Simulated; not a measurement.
Input (B3LYP-D3(BJ)/def2-TZVP):

Input:
```yaml
crystal:
  periodic: [false, false, false]
  atoms:
    - {symbol: Bi, position_ang: [-0.01059613, -0.00679653, 0.85236550]}
    - {symbol: F, position_ang: [-1.36233230, -1.02653453, -0.26142412]}
    - {symbol: F, position_ang: [-0.22741824, 1.65823290, -0.28442366]}
    - {symbol: F, position_ang: [1.52896177, -0.66924039, -0.28834019]}
basis:
  gaussian:
    orbitals: def2-TZVP
hamiltonian:
  xc: b3lyp
  dispersion: d3bj
total_charge: 1
magnetization: {spin_polarized: true, initial_magnetization: 1}
relax: {f_tol: 0.002, max_steps: 150}
```

Output:

```
Functional definition: B3LYP
integrals: 0.05 GiB planned
873 factors; their error is unknown
mean field: 0.67 GiB planned
mean field evaluation 1: about -13963.0388 eV, gradient 8.5e1 eV
mean field evaluation 2: about -13787.5417 eV, gradient 2.3e2 eV
mean field evaluation 4: about -13986.3893 eV, gradient 1.0e1 eV
mean field evaluation 8: about -13986.7634 eV, gradient 3.8e-1 eV
mean field evaluation 16: about -13986.8460 eV, gradient 3.2e-3 eV
mean field evaluation 32: about -13986.8460 eV, gradient 2.0e-5 eV
mean field -13986.84603554 eV, -514.0071111813 hartree, gradient 2.0e-5 eV, S^2 0.766876; 6 other end points of the search recorded, 0 dependent functions left out
the calculation of the forces begins
reference -13986.84621430 eV, -514.0071177508 hartree; 25, 24 occupied and 118, 119 virtual orbitals, 873 factors
relax step   1: F+E_penalty+E_count = -13986.95148907 eV  Δ(F+E_penalty+E_count) = +0.000e0 eV  max|allowed force component| = 2.324e0 eV/Å  Δτ_max = 0.0000 Å  (139 SCF iters, accepted)
these checks for a lower state are left out or cut short: starts, cluster_reference, orbital_swaps, neighbouring_geometries, increment
integrals: 0.05 GiB planned
873 factors; their error is unknown
mean field: 0.67 GiB planned
mean field -13987.11100142 eV, -514.0168484980 hartree, gradient 3.5e-5 eV, S^2 0.763350; 0 other end points of the search recorded, 0 dependent functions left out
the calculation of the forces begins
reference -13987.11117954 eV, -514.0168550437 hartree; 25, 24 occupied and 118, 119 virtual orbitals, 873 factors
relax step   2: F+E_penalty+E_count = -13987.21388002 eV  Δ(F+E_penalty+E_count) = -2.624e-1 eV  max|allowed force component| = 8.820e-1 eV/Å  Δτ_max = 0.1948 Å  (51 SCF iters, accepted)
these checks for a lower state are left out or cut short: starts, cluster_reference, orbital_swaps, neighbouring_geometries, increment
integrals: 0.05 GiB planned
873 factors; their error is unknown
mean field: 0.66 GiB planned
mean field evaluation 64: about -13987.0952 eV, gradient 2.3e-1 eV
mean field -13987.09524465 eV, -514.0162694471 hartree, gradient 1.2e-5 eV, S^2 0.761705; 0 other end points of the search recorded, 0 dependent functions left out
the calculation of the forces begins
reference -13987.09542338 eV, -514.0162760156 hartree; 25, 24 occupied and 118, 119 virtual orbitals, 873 factors
relax step   3: F+E_penalty+E_count = -13987.19629469 eV  Δ(F+E_penalty+E_count) = +1.759e-2 eV  max|allowed force component| = 3.583e-1 eV/Å  Δτ_max = 0.2000 Å  (45 SCF iters, rejected (line search))
these checks for a lower state are left out or cut short: starts, cluster_reference, orbital_swaps, neighbouring_geometries, increment
integrals: 0.05 GiB planned
873 factors; their error is unknown
mean field: 0.67 GiB planned
mean field -13987.13253322 eV, -514.0176397769 hartree, gradient 3.3e-5 eV, S^2 0.761183; 0 other end points of the search recorded, 0 dependent functions left out
the calculation of the forces begins
reference -13987.13271053 eV, -514.0176462928 hartree; 25, 24 occupied and 118, 119 virtual orbitals, 873 factors
relax step   4: F+E_penalty+E_count = -13987.23595970 eV  Δ(F+E_penalty+E_count) = -2.208e-2 eV  max|allowed force component| = 1.998e-1 eV/Å  Δτ_max = 0.0274 Å  (42 SCF iters, accepted)
these checks for a lower state are left out or cut short: starts, cluster_reference, orbital_swaps, neighbouring_geometries, increment
integrals: 0.05 GiB planned
873 factors; their error is unknown
mean field: 0.67 GiB planned
mean field -13987.14118136 eV, -514.0179575900 hartree, gradient 2.4e-5 eV, S^2 0.761535; 0 other end points of the search recorded, 0 dependent functions left out
the calculation of the forces begins
reference -13987.14135906 eV, -514.0179641204 hartree; 25, 24 occupied and 118, 119 virtual orbitals, 873 factors
relax step   5: F+E_penalty+E_count = -13987.24396305 eV  Δ(F+E_penalty+E_count) = -8.003e-3 eV  max|allowed force component| = 1.903e-2 eV/Å  Δτ_max = 0.0311 Å  (41 SCF iters, accepted)
these checks for a lower state are left out or cut short: starts, cluster_reference, orbital_swaps, neighbouring_geometries, increment
integrals: 0.05 GiB planned
873 factors; their error is unknown
mean field: 0.67 GiB planned
mean field -13987.14145240 eV, -514.0179675509 hartree, gradient 8.5e-6 eV, S^2 0.761533; 0 other end points of the search recorded, 0 dependent functions left out
the calculation of the forces begins
reference -13987.14163016 eV, -514.0179740832 hartree; 25, 24 occupied and 118, 119 virtual orbitals, 873 factors
relax step   6: F+E_penalty+E_count = -13987.24414049 eV  Δ(F+E_penalty+E_count) = -1.774e-4 eV  max|allowed force component| = 1.838e-3 eV/Å  Δτ_max = 0.0066 Å  (45 SCF iters, accepted)
integrals: 0.05 GiB planned
873 factors; their error is unknown
mean field: 0.67 GiB planned
mean field evaluation 96: about -13987.1415 eV, gradient 8.7e-6 eV
mean field -13987.14145240 eV, -514.0179675509 hartree, gradient 8.7e-6 eV, S^2 0.761533; 1 other end points of the search recorded, 0 dependent functions left out
the calculation of the forces begins
reference -13987.14163016 eV, -514.0179740832 hartree; 25, 24 occupied and 118, 119 virtual orbitals, 873 factors
Total energy: -13987.24431825 eV, -514.0217478008 hartree
Atom 0 at    -0.012739    -0.008201     0.592482 Å, force    -0.000196    -0.000174    -0.001232 eV/Å
Atom 1 at    -1.471112    -1.108129    -0.173482 Å, force    -0.001586    -0.001189     0.000503 eV/Å
Atom 2 at    -0.243062     1.793192    -0.198337 Å, force     0.000017     0.001838     0.000361 eV/Å
Atom 3 at     1.655529    -0.721201    -0.202486 Å, force     0.001765    -0.000475     0.000368 eV/Å
Dipole moment:     0.005559     0.003140     0.639197 e Å
```
